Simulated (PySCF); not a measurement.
Telling isomers of C₆H₄F₄ apart by NMR

Theoretical values (PySCF 2.14.0 with density-fitted response routines): GFN2-xTB geometry, couplings computed with B3LYP/pcJ-1 (spin–dipole term left out of most H,H and C,H couplings), GIAO PBE0/pcSseg-1 shieldings. Relativity neglected, equivalent nuclei averaged, no solvent model, a single conformation.

δ = σ(ref) − σ, references computed at the same level: 1H, 13C against TMS. Multiplet labels drop J under 1 Hz and among equivalent protons, and merge close values. Unscaled 3J(H,H) run several per cent high. Splittings of carbon signals by F and P are missing where no couplings were computed. Where no couplings were computed, multiplicities follow the n + 1 count of equivalent neighbours, and m marks all less simple cases (inequivalent or close neighbours, rings, F or P nearby). One-bond C–F couplings are unscaled and too large by tens of Hz. Shifts are as computed. Against solution values, carbons near 30 ppm lie about +3 ppm off and those near 130 ppm about +5 ppm. Of 1211 compounds with measured shifts, 218 miss one by over three times the rms of a fit or turn the order of signals round; such compounds aren't used in these exercises.

(1) Tabulate the signals of `FC(F)=C(F)[C@@]1(F)[C@@H]2C[C@@H]21`, `FC1=C(C(F)(F)F)C=CC1` and their relative energies.

(2) What is the quickest way to tell FC(F)=C(F)[C@@]1(F)[C@@H]2C[C@@H]21 from FC1=C(C(F)(F)F)C=CC1?

Results:

(1) 
```tsv
SMILES	carbon types	δC	δH	E rel. (kcal/mol)
FC(F)=C(F)[C@@]1(F)[C@@H]2C[C@@H]21	3×C 2×CH 1×CH2	167.5, 133.7, 94.7, 19.3, 18.8	2.60 (m, 2H), 1.82 (m, 1H), 1.58 (m, 1H)	63.2
FC1=C(C(F)(F)F)C=CC1	3×C 2×CH 1×CH2	179.0, 137.4, 130.8, 128.4, 119.4, 42.4	6.75 (ddt, 1H), 6.09 (d of t of quint, 1H), 3.28 (dqd, 2H)	0.0
```

Energies are electronic energies at PBE0/pcSseg-1 on these geometries, without zero-point or thermal terms, each for the one conformer computed, which needn't be the lowest.

(2) Count the carbon signals: 5 against 6. The first has a three-membered-ring carbon (CH) at 18.8 ppm, the second an alkene CH at 137.4 ppm. Their most deshielded carbons lie at 167.5 and 179.0 ppm. In the proton spectra the most deshielded non-exchanging signals are 2.60 (m, 2H) and 6.75 (ddt, J = 7.4, 3.2, 2.1 Hz, 1H).

Wall-clock times with 14 atoms in the input: PBE0/pcSseg-1 NMR shielding (2 runs), 23 to 30 s each; B3LYP/pcJ-1 indirect spin-spin coupling, 3.7 min. They ran on one thread of Arm Neoverse V2 (where recorded). This isn't a like-for-like benchmark. Some hosts were shared with other jobs, which can slow a run.
